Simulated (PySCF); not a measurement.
PySCF input for C₃H₄N₂, SMILES c1cn[nH]c1 (connectivity only; charge and spin as stated), charge +1, multiplicity 2, PBE-D3(BJ)/def2-SVP. Geometry: PBE-D3(BJ)/def2-SVP. The geometry has at least one imaginary mode, so it is a saddle point at that level. The spin state was assumed, not searched.

```python
import numpy as np
from pyscf import gto, scf, dft, df
from pyscf.hessian import thermo

mol = gto.M(
    atom='''
    C     1.09648084    0.52347752    0.00000000
    C    -0.16737771    1.18513418    0.00000000
    N    -1.16813769    0.31660085    0.00000000
    N    -0.55710604   -0.95296993    0.00000000
    C     0.75529429   -0.90610665    0.00000000
    H     2.10908599    0.95242691    0.00000000
    H    -0.37397727    2.26468027    0.00000000
    H    -1.16912648   -1.78255329    0.00000000
    H     1.40433937   -1.79500067    0.00000000
    ''',
    basis='def2-SVP',
    charge=1,
    spin=1,
    max_memory=1600,
    verbose=3,
)
mf = dft.UKS(mol, xc='pbe').density_fit(auxbasis='def2-universal-jkfit')
mf.disp = 'd3bj'
mf.grids.level = 3
mf.conv_tol = 1e-11
mf.max_cycle = 100
mf.kernel()
fine, coarse = mf.grids, dft.Grids(mol).set(level=1).build(with_non0tab=True)
for _ in range(3):  # follow internal instabilities
    mf.grids = coarse
    mo, _, stable, _ = mf.stability(return_status=True, nroots=4)
    mf.grids = fine
    if stable:
        break
    mf.kernel(mf.make_rdm1(mo, mf.mo_occ))

# [left out here: the lines that compute and print the analytic Hessian (its translational invariance restored by hand, since the grid's response is missing), thermochemistry and intensities]
```

Output:

```

WARN: HOMO -0.268250436193571 >= LUMO -0.268250436193571

converged SCF energy = -225.439140958919  <S^2> = 0.75954291  2S+1 = 2.0095202
<class 'pyscf.df.df_jk.DFUKS'> wavefunction is stable in the internal stability analysis

WARN: DFTD3 does not support analytical Hessian, using finite difference


WARN: Mole.unit (angstrom) is changed to Bohr

Mode                                 0                   1                   2
Irrep
Freq [cm^-1]                     -122.4608            485.1167            657.9671
Reduced mass [au]                   3.1021              2.2560              9.7250
Force const [Dyne/A]               -0.0274              0.3128              2.4806
Char temp [K]                    -176.1939            697.9750            946.6681
Normal mode                   x     y     z       x     y     z       x     y     z
       0   C                 0.00  0.00  0.01    0.00 -0.00 -0.10    0.02 -0.12 -0.00
       1   C                 0.00 -0.00 -0.14   -0.00 -0.00  0.07   -0.13 -0.01  0.00
       2   N                -0.00  0.00  0.16   -0.00  0.00  0.03   -0.09  0.13 -0.00
       3   N                 0.00 -0.00 -0.09    0.00  0.00 -0.12    0.10  0.03  0.00
       4   C                 0.00  0.00  0.02    0.00 -0.00  0.14    0.08 -0.05 -0.00
       5   H                 0.00  0.00  0.46    0.00 -0.00 -0.43    0.00 -0.07  0.00
       6   H                 0.00 -0.00 -0.08    0.00  0.00  0.16    0.01  0.03  0.00
       7   H                 0.00 -0.00 -0.17    0.00  0.00 -0.12    0.12  0.02  0.00
       8   H                 0.00  0.00  0.16    0.00 -0.00  0.41    0.05 -0.07  0.00
Mode                                 3                   4                   5
Irrep
Freq [cm^-1]                      691.3658            760.8039            873.2979
Reduced mass [au]                   1.1461              1.5316              1.2894
Force const [Dyne/A]                0.3228              0.5223              0.5794
Char temp [K]                     994.7214           1094.6274           1256.4813
Normal mode                   x     y     z       x     y     z       x     y     z
       0   C                 0.00 -0.00  0.06    0.00  0.00 -0.13    0.00  0.00 -0.01
       1   C                -0.00  0.00 -0.04    0.00 -0.00  0.02    0.00 -0.00 -0.07
       2   N                -0.00  0.00  0.03    0.00 -0.00 -0.05   -0.00 -0.00 -0.00
       3   N                 0.00  0.00  0.03   -0.00  0.00  0.09   -0.00  0.00 -0.05
       4   C                 0.00 -0.00  0.06   -0.00  0.00  0.03   -0.00  0.00  0.11
       5   H                -0.00 -0.00 -0.41   -0.00  0.00  0.44    0.00  0.00  0.03
       6   H                 0.00  0.00 -0.20   -0.00 -0.00  0.40    0.00 -0.00  0.51
       7   H                 0.00  0.00 -0.67   -0.00  0.00 -0.51    0.00 -0.00  0.35
       8   H                 0.00 -0.00 -0.44   -0.00 -0.00  0.03   -0.00 -0.00 -0.60
Mode                                 6                   7                   8
Irrep
Freq [cm^-1]                      875.4704            890.4446            912.3624
Reduced mass [au]                   5.6014              2.8904              1.5081
Force const [Dyne/A]                2.5295              1.3503              0.7396
Char temp [K]                    1259.6070           1281.1516           1312.6864
Normal mode                   x     y     z       x     y     z       x     y     z
       0   C                 0.15  0.03  0.00   -0.03 -0.01  0.00    0.00 -0.00  0.09
       1   C                 0.02 -0.15  0.00    0.07  0.01 -0.00   -0.00 -0.00 -0.11
       2   N                -0.12 -0.01  0.00   -0.06  0.10 -0.00   -0.00 -0.00  0.00
       3   N                -0.03  0.04  0.00   -0.00 -0.17  0.00    0.00  0.00  0.04
       4   C                -0.02  0.09 -0.00   -0.02  0.07 -0.00    0.00 -0.00 -0.08
       5   H                 0.12  0.12 -0.00    0.01 -0.11 -0.00    0.00  0.00 -0.34
       6   H                 0.08 -0.14 -0.00    0.22  0.05  0.00   -0.00 -0.00  0.62
       7   H                 0.13 -0.08 -0.00    0.06 -0.22 -0.00    0.00  0.00 -0.09
       8   H                -0.16 -0.01  0.00    0.29  0.30  0.00   -0.00 -0.00  0.35
Mode                                 9                  10                  11
Irrep
Freq [cm^-1]                      972.1951           1043.3528           1137.9326
Reduced mass [au]                   1.4318              2.7203              1.2797
Force const [Dyne/A]                0.7973              1.7447              0.9763
Char temp [K]                    1398.7723           1501.1524           1637.2316
Normal mode                   x     y     z       x     y     z       x     y     z
       0   C                 0.09 -0.03 -0.00   -0.11 -0.10  0.00   -0.05  0.03 -0.00
       1   C                -0.08  0.04  0.00    0.03 -0.06 -0.00    0.03  0.07  0.00
       2   N                 0.04 -0.02 -0.00    0.01 -0.07  0.00   -0.04 -0.04 -0.00
       3   N                -0.01 -0.01 -0.00    0.01  0.12 -0.00    0.06 -0.01 -0.00
       4   C                -0.05  0.07  0.00    0.01  0.10  0.00   -0.02  0.03  0.00
       5   H                 0.34 -0.60  0.00   -0.06 -0.27 -0.00    0.08 -0.30  0.00
       6   H                -0.42 -0.02 -0.00    0.31 -0.02 -0.00    0.29  0.13  0.00
       7   H                 0.02 -0.04 -0.00    0.06  0.09  0.00    0.36 -0.23  0.00
       8   H                 0.04  0.14 -0.00    0.23  0.27 -0.00   -0.52 -0.33 -0.00
Mode                                12                  13                  14
Irrep
Freq [cm^-1]                     1209.5411           1285.8341           1340.8939
Reduced mass [au]                   2.0574              1.9601              1.7970
Force const [Dyne/A]                1.7734              1.9094              1.9036
Char temp [K]                    1740.2603           1850.0290           1929.2477
Normal mode                   x     y     z       x     y     z       x     y     z
       0   C                 0.04  0.09  0.00    0.07 -0.03 -0.00    0.08 -0.07  0.00
       1   C                 0.00  0.05 -0.00   -0.15  0.01  0.00   -0.01  0.12 -0.00
       2   N                -0.11 -0.06 -0.00    0.08 -0.02  0.00   -0.02 -0.06 -0.00
       3   N                -0.03  0.01  0.00   -0.01 -0.05 -0.00   -0.06  0.05  0.00
       4   C                 0.07 -0.09 -0.00   -0.02  0.07  0.00   -0.03 -0.05 -0.00
       5   H                 0.23 -0.31 -0.00   -0.01  0.17  0.00   -0.05  0.28 -0.00
       6   H                 0.31  0.12  0.00    0.57  0.16  0.00    0.06  0.15  0.00
       7   H                -0.29  0.20  0.00   -0.24  0.10 -0.00    0.45 -0.33  0.00
       8   H                 0.26  0.02  0.00   -0.13  0.00 -0.00    0.27  0.17 -0.00
Mode                                15                  16                  17
Irrep
Freq [cm^-1]                     1431.5082           1539.6231           3175.0865
Reduced mass [au]                   3.0577              4.8436              1.0997
Force const [Dyne/A]                3.6918              6.7647              6.5316
Char temp [K]                    2059.6216           2215.1748           4568.2425
Normal mode                   x     y     z       x     y     z       x     y     z
       0   C                -0.02  0.12 -0.00   -0.03  0.01  0.00    0.04  0.01 -0.00
       1   C                -0.07 -0.10  0.00   -0.03 -0.03 -0.00   -0.00 -0.01  0.00
       2   N                 0.08  0.06  0.00    0.04  0.04  0.00    0.00 -0.00 -0.00
       3   N                 0.01  0.03 -0.00   -0.16 -0.00  0.00    0.00 -0.00 -0.00
       4   C                -0.08 -0.10  0.00    0.19  0.03 -0.00   -0.05  0.06  0.00
       5   H                 0.11 -0.17  0.00    0.02 -0.12 -0.00   -0.39 -0.16  0.00
       6   H                 0.23 -0.07  0.00    0.02 -0.02 -0.00   -0.01  0.08  0.00
       7   H                 0.30 -0.18 -0.00    0.15 -0.26 -0.00    0.01  0.02 -0.00
       8   H                 0.19  0.09 -0.00   -0.06 -0.18  0.00    0.50 -0.68  0.00
Mode                                18                  19                  20
Irrep
Freq [cm^-1]                     3181.7004           3192.6801           3468.3029
Reduced mass [au]                   1.0974              1.1065              1.0851
Force const [Dyne/A]                6.5456              6.6456              7.6907
Char temp [K]                    4577.7585           4593.5558           4990.1157
Normal mode                   x     y     z       x     y     z       x     y     z
       0   C                 0.05  0.02 -0.00   -0.05 -0.02 -0.00    0.00  0.00 -0.00
       1   C                 0.01 -0.06 -0.00    0.01 -0.06 -0.00   -0.00  0.00  0.00
       2   N                 0.00  0.00 -0.00    0.00  0.00 -0.00    0.00  0.00 -0.00
       3   N                -0.00  0.00  0.00    0.00  0.00 -0.00   -0.05 -0.06  0.00
       4   C                 0.02 -0.03 -0.00   -0.01  0.02  0.00    0.01 -0.00  0.00
       5   H                -0.56 -0.24  0.00    0.55  0.23 -0.00   -0.01 -0.00  0.00
       6   H                -0.12  0.63  0.00   -0.13  0.69  0.00    0.00 -0.01  0.00
       7   H                -0.01 -0.01  0.00    0.01  0.02 -0.00    0.57  0.77  0.00
       8   H                -0.21  0.29 -0.00    0.13 -0.18  0.00   -0.01  0.02  0.00
temperature 298.1500 [K]
pressure 101325.00 [Pa]
Rotational constants [GHz] 9.55516 8.89538 4.60674
Symmetry number 1
Zero-point energy (ZPE) 0.06635 [Eh]   174209.054 [J/mol]
                           tot       elec      trans        rot        vib
Entropy [J/mol/K]       279.184      5.763    161.385    101.343     10.693
Cv [J/mol/K]             56.156      0.000     12.472     12.472     31.213
Cp [J/mol/K]             64.471      0.000     20.786     12.472     31.213
Internal energy [J/mol]                      3718.434   3718.434 176679.522
Internal energy [Eh]   -225.36901  -225.43914
Enthalpy [J/mol]                             6197.391   3718.434 176679.522
Enthalpy [Eh]          -225.36807
Gibbs free energy [J/mol]                  -41919.456 -26496.970 173491.480
Gibbs free energy [Eh] -225.39977
mode   freq/cm-1   IR/(km/mol)
   1     -122.46         4.774
   2      485.12         0.047
   3      657.97        48.542
   4      691.37       125.513
   5      760.80         3.510
   6      873.30        14.188
   7      875.47        10.017
   8      890.44         0.715
   9      912.36         3.986
  10      972.20         4.106
  11     1043.35         3.353
  12     1137.93        15.815
  13     1209.54         3.210
  14     1285.83        35.708
  15     1340.89        30.910
  16     1431.51        37.255
  17     1539.62        14.979
  18     3175.09        31.995
  19     3181.70        47.641
  20     3192.68        31.605
  21     3468.30       226.463
max |gradient| / (hartree/bohr): 3.8171722409425965e-05
APT charges: [ 0.1488 -0.1052  0.0439 -0.1286  0.1972  0.1527  0.1684  0.3444  0.1782]
```

Self-consistency was reached. The end point has an imaginary mode, so it is no minimum.
